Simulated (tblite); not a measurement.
Parent: `[O:1]=[CH:2][c:3]1[cH:4][cH:5][cH:6][cH:7][cH:8]1` with O1–C2–C3–C4 180°, C7H6O.

The geometries are computed with GFN2-xTB (gas phase). One conformer each, not checked by frequencies here.

```
coordinate of the parent    value
                   O1=C2  1.205 Å
                   C2–C3  1.467 Å
                   C3–C4  1.394 Å
                   C4–C5  1.382 Å
                   C5–C6  1.387 Å
                   C6–C7  1.387 Å
                   C7–C8  1.381 Å
                   C3–C8  1.396 Å
                O1–C2–C3   125.4°
                C2–C3–C4   120.5°
                C2–C3–C8   119.9°
                C4–C3–C8   119.6°
                C3–C4–C5   120.0°
                C4–C5–C6   120.0°
                C5–C6–C7   120.3°
                C6–C7–C8   119.9°
                C3–C8–C7   120.1°
```

Q: How does the shared frame change in `[O:1]=[CH:2][c:3]1[cH:4][cH:5][cH:6][c:7]([SiH3:8])[cH:9]1` with O1–C2–C3–C4 180°, C7H8OSi? Atoms pair as O1 = O1, C2 = C2, C3 = C3, C4 = C4, C5 = C5, C6 = C6, C7 = C7, C8 = C9 (parent first).

A: 
| parent | relative | value in the relative | change |
| --- | --- | --- | --- |
| O1=C2 | O1=C2 | 1.205 Å | 0.000 |
| C2–C3 | C2–C3 | 1.466 Å | -0.001 |
| C3–C4 | C3–C4 | 1.394 Å | 0.000 |
| C4–C5 | C4–C5 | 1.382 Å | 0.000 |
| C5–C6 | C5–C6 | 1.386 Å | -0.001 |
| C6–C7 | C6–C7 | 1.394 Å | +0.007 |
| C7–C8 | C7–C9 | 1.387 Å | +0.006 |
| C3–C8 | C3–C9 | 1.395 Å | -0.001 |
| O1–C2–C3 | O1–C2–C3 | 125.6° | +0.2 |
| C2–C3–C4 | C2–C3–C4 | 120.4° | -0.1 |
| C2–C3–C8 | C2–C3–C9 | 120.0° | +0.1 |
| C4–C3–C8 | C4–C3–C9 | 119.6° | 0.0 |
| C3–C4–C5 | C3–C4–C5 | 119.6° | -0.4 |
| C4–C5–C6 | C4–C5–C6 | 120.0° | 0.0 |
| C5–C6–C7 | C5–C6–C7 | 121.6° | +1.3 |
| C6–C7–C8 | C6–C7–C9 | 117.7° | -2.2 |
| C3–C8–C7 | C3–C9–C7 | 121.5° | +1.4 |

Of the parent's bonds, C6–C7 and C7–C8 change most and about equally (+0.006 to +0.007 Å). Bonds of the relative outside the shared frame: C7–Si8 1.892 Å.

Q: How does the shared frame change in `[O:1]=[CH:2][c:3]1[cH:4][cH:5][cH:6][cH:7][c:8]1[OH:9]` with O1–C2–C3–C4 180°, C7–C8–O9–H 180°, C7H6O2? Atoms pair as O1 = O1, C2 = C2, C3 = C3, C4 = C4, C5 = C5, C6 = C6, C7 = C7, C8 = C8 (parent first).

A: 
```tsv
parent	relative	value in the relative	change
O1=C2	O1=C2	1.219 Å	+0.014
C2–C3	C2–C3	1.446 Å	-0.021
C3–C4	C3–C4	1.401 Å	+0.007
C4–C5	C4–C5	1.374 Å	-0.008
C5–C6	C5–C6	1.394 Å	+0.007
C6–C7	C6–C7	1.376 Å	-0.011
C7–C8	C7–C8	1.398 Å	+0.017
C3–C8	C3–C8	1.414 Å	+0.018
O1–C2–C3	O1–C2–C3	125.1°	-0.3
C2–C3–C4	C2–C3–C4	120.6°	+0.1
C2–C3–C8	C2–C3–C8	120.0°	+0.1
C4–C3–C8	C4–C3–C8	119.4°	-0.2
C3–C4–C5	C3–C4–C5	120.8°	+0.8
C4–C5–C6	C4–C5–C6	119.6°	-0.4
C5–C6–C7	C5–C6–C7	120.9°	+0.6
C6–C7–C8	C6–C7–C8	120.3°	+0.4
C3–C8–C7	C3–C8–C7	119.0°	-1.1
```

Of the parent's bonds, C2–C3 changes most (-0.021 Å). Bonds of the relative outside the shared frame: C8–O9 1.332 Å. Point group Cs → Cs.

Time and hardware: 3 timed runs behind this (GFN2-xTB geometry optimisation; inputs of 14 to 17 atoms) needed 0.15 to 0.16 s of wall time each, on one thread of Arm Neoverse N1 or Intel Xeon Platinum 8488C. The hosts were shared with other jobs, which can slow a run.
